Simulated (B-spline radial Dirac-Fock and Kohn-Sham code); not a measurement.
Calculated with a radial atomic solver, using relaxed Dirac-Fock hole states (ΔSCF) with Breit and QED corrections and a finite nucleus. Free atoms and ions in their tabulated ground configurations, energies from the vacuum level.

Q: Order these levels by binding energy, lowest first.
A. Pr 6s
B. Sn 5p
C. Au 5d5/2
D. At 6p
E. Am 7s
F. Ru 4d

A: A (4.50 eV), E (5.00 eV), B (6.37 eV), F (8.15 eV), C (9.59 eV), D (9.84 eV).

Q: Order these levels by binding energy, lowest first.
A. Mn⁺ 3p1/2
B. Sb⁺ 4d3/2
C. Hs⁴⁺ 6p3/2
D. Co⁺ 3p1/2
E. Zn 3p1/2
F. Pr⁶⁺ 4f

A: B (49.90 eV), A (73.17 eV), D (80.88 eV), F (88.61 eV), C (90.98 eV), E (100.1 eV).

Q: Order these levels by binding energy, lowest first.
A. Ba²⁺ 3s
B. Ho⁺ 3p3/2
C. In⁶⁺ 3s
D. Sg 4f5/2
E. Sb 3s
F. Rf⁴⁺ 4f5/2

A: F (761.5 eV), D (793.6 eV), C (935.4 eV), E (956.4 eV), A (1317.5 eV), B (1754.2 eV).
